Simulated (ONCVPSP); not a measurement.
## Au (Z = 79) ONCV: all-electron and pseudo phase curves

gold, optimised norm-conserving Vanderbilt (ONCV), made with ONCVPSP 4.0.1 (LDA (Perdew-Wang 92), fully relativistic). Core [Kr] 4d10 4f14, reference 5s2 5p6 5d10 6s1. Waves: 5s+6s: rc 1.70 bohr, ncon 4, nbas 9, qcut 6.6 1/bohr, 2 projectors; 5p: rc 1.75 bohr, ncon 4, nbas 8, qcut 9.5 1/bohr, 2 projectors, debl 0.5 Ha; 5d: rc 1.85 bohr, ncon 4, nbas 8, qcut 9.7 1/bohr, 1 projector. Local part: polynomial inside 1.30 bohr (lpopt 5, dvloc0 2 Ha). Core correction: Teter function, fcfact 5, rcfact 1.45.

Open shells are filled in proportion to 2j + 1.

In the p channel the program set the typed energies aside and used -2.042, 0.250 Ha (j = l + 1/2; the other j can differ).

The phase is arctan(r·R′/R) of the radial function R(r), unwrapped; energies in Ha, scanned from -5 to 5 Ha. A pole is an energy at which the radial function vanishes at the test radius. The pseudo phase is shifted by a multiple of π to meet the all-electron one at the reference energy, and phase errors are pseudo minus all-electron; the curves can meet again beyond the range given. Levels narrower than the energy grid can be missing from the lists of poles.

```csv
channel,radius (bohr),reference energy (Ha),"poles, all-electron","poles, pseudo",unbroken range about the reference energy with phases within 0.05 rad,phase error 1 Ha above the reference energy (rad)
s,1.72,-0.22,-3.80,"-3.80, 4.71",the whole range,-0.002
p3/2,1.78,-2.04,-1.63,-1.63,the whole range,-0.000
p1/2,1.78,-2.66,-2.40,-2.40,the whole range,+0.000
d5/2,1.87,-0.24,0.62,0.61,below 2.4,-0.002
d3/2,1.87,-0.30,0.48,0.48,below 2.3,-0.002
```

Phases in the d5/2 channel:

| E (Ha) | all-electron | pseudo |
| --- | --- | --- |
| -4.96 | 1.359 | 1.359 |
| -4.72 | 1.352 | 1.352 |
| -4.48 | 1.344 | 1.344 |
| -4.24 | 1.336 | 1.336 |
| -4.00 | 1.326 | 1.326 |
| -3.76 | 1.315 | 1.315 |
| -3.52 | 1.302 | 1.302 |
| -3.28 | 1.288 | 1.288 |
| -3.04 | 1.271 | 1.270 |
| -2.80 | 1.250 | 1.250 |
| -2.56 | 1.225 | 1.225 |
| -2.32 | 1.194 | 1.194 |
| -2.08 | 1.154 | 1.153 |
| -1.84 | 1.099 | 1.097 |
| -1.60 | 1.019 | 1.018 |
| -1.36 | 0.894 | 0.892 |
| -1.12 | 0.677 | 0.674 |
| -0.88 | 0.262 | 0.259 |
| -0.64 | -0.387 | -0.389 |
| -0.40 | -0.924 | -0.924 |
| -0.16 | -1.216 | -1.216 |
| 0.08 | -1.379 | -1.379 |
| 0.32 | -1.482 | -1.482 |
| 0.56 | -1.556 | -1.557 |
| 0.80 | -1.615 | -1.617 |
| 1.04 | -1.666 | -1.670 |
| 1.28 | -1.716 | -1.721 |
| 1.52 | -1.766 | -1.775 |
| 1.76 | -1.823 | -1.836 |
| 2.00 | -1.891 | -1.912 |
| 2.24 | -1.979 | -2.015 |
| 2.48 | -2.104 | -2.168 |
| 2.72 | -2.297 | -2.420 |
| 2.96 | -2.612 | -2.842 |
| 3.20 | -3.087 | -3.396 |
| 3.44 | -3.589 | -3.843 |
| 3.68 | -3.941 | -4.111 |
| 3.92 | -4.155 | -4.270 |
| 4.16 | -4.288 | -4.373 |
| 4.40 | -4.378 | -4.444 |
| 4.64 | -4.441 | -4.496 |
| 4.88 | -4.489 | -4.536 |

Timing: the ONCVPSP run behind this took 6.6 s of wall time on one thread (processor not recorded).
